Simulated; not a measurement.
`N#CCB(N)O` + H–F → `N#CCB(O)F` + NH₃  (ligand exchange at a B–N bond)

Program: an electronic-structure code. Geometries: PBE0-D4/def2-TZVP. ΔE: electronic, gas phase. CCSD(T)/CBS is the MP2 limit (def2-TZVPP, def2-QZVPP) plus CCSD(T) − MP2 in def2-TZVPP, frozen cores. This one scheme is used for every species. Functionals use def2-TZVPP. Each species was taken in one conformer, which may not be the lowest.

`N#CCB(N)O`:

Cartesian coordinates in Å:
```
N -1.383 -0.836 2.315
C -0.626 -0.221 1.706
C 0.301 0.510 0.872
B 0.236 0.077 -0.669
N -0.647 -0.911 -1.097
O 1.055 0.680 -1.589
H 0.090 1.581 0.964
H 1.317 0.358 1.255
H -0.706 -1.199 -2.058
H -1.272 -1.389 -0.472
H 1.635 1.349 -1.226
```

H–F:

Cartesian coordinates in Å:
```
F 0.052 0.237 -0.391
H -0.052 -0.237 0.391
```

`N#CCB(O)F`:

```xyz
9

N     2.502   -0.888    1.111
C     1.473   -0.404    0.944
C     0.179    0.206    0.726
B    -0.463   -0.073   -0.692
O    -1.567    0.616   -1.037
F     0.054   -0.975   -1.517
H     0.254    1.288    0.877
H    -0.519   -0.151    1.491
H    -1.914    0.381   -1.904
```

NH₃:

```xyz
4

N     0.220    0.127    0.122
H    -0.147   -0.624    0.694
H    -0.542    0.773   -0.043
H     0.468   -0.276   -0.773
```

```tsv
level	ΔE (kcal/mol)
revPBE-D4	-5.4
PBE0-D4	-6.0
CAM-B3LYP	-8.6
CCSD(T)/def2-SVP	-9.9
MP2/def2-TZVPP	-5.8
SCS-MP2/def2-TZVPP	-7.1
CCSD/def2-TZVPP	-7.5
CCSD/CBS(def2)	-6.7
```

(1) What does CCSD(T)/CBS give? (An estimate is asked.)

Largest T1 diagnostic among the species: 0.013.

## Answers

(1) Computed: -6.1 kcal/mol. The listed levels differ from it by 0.7, 0.1, -2.5, -3.8, 0.3, -1.0, -1.4, -0.6 kcal/mol.

The D4 term adds +1.5 kcal/mol with B3LYP and +0.8 kcal/mol with PBE0; it sums over pairs of atoms, weighted by their polarisabilities, and B3LYP, whose exchange is more repulsive, gets the larger term. Leaving LDA and LC-ωPBE aside and taking each functional with its dispersion term where it has one, the values, not all of them listed here, spread over 4.2 kcal/mol, from B97M-V to revPBE-D4. LDA lies +2.5 kcal/mol from PBE without D4. At CCSD(T), def2-SVP lies −3.7 kcal/mol from the extrapolated value and def2-TZVPP −0.9 kcal/mol.

CCSD(T)/CBS has its own doubt, a few kJ/mol and more with outer-core shells, so smaller differences from it don't rank the levels.

B3LYP here is the variant with VWN-RPA as its local correlation; programs differ in this.

Wall times of runs on species here (2 to 11 atoms): revPBE-D4/def2-TZVPP single point (4 runs), 0.15 to 2 s each on 2 to 4 threads; PBE-D4/def2-TZVPP single point (4 runs), 0.2 to 2.6 s each on 2 to 4 threads; CCSD(T)/def2-SVP single point (4 runs), 0.15 to 7 s each on 2 to 4 threads; CCSD(T)/def2-QZVPP single point (2 runs), 0.75 to 10 s each on 2 threads; MP2/def2-QZVPP single point (2 runs), 19 to 24 s each on 4 threads; CCSD(T)/def2-TZVPP single point (4 runs), 0.25 s to 3.2 min each on 2 to 4 threads. They ran on AMD EPYC 7R13 or Arm Neoverse V1 (where recorded). Some hosts were shared, so the times are rough. The program was a development build.
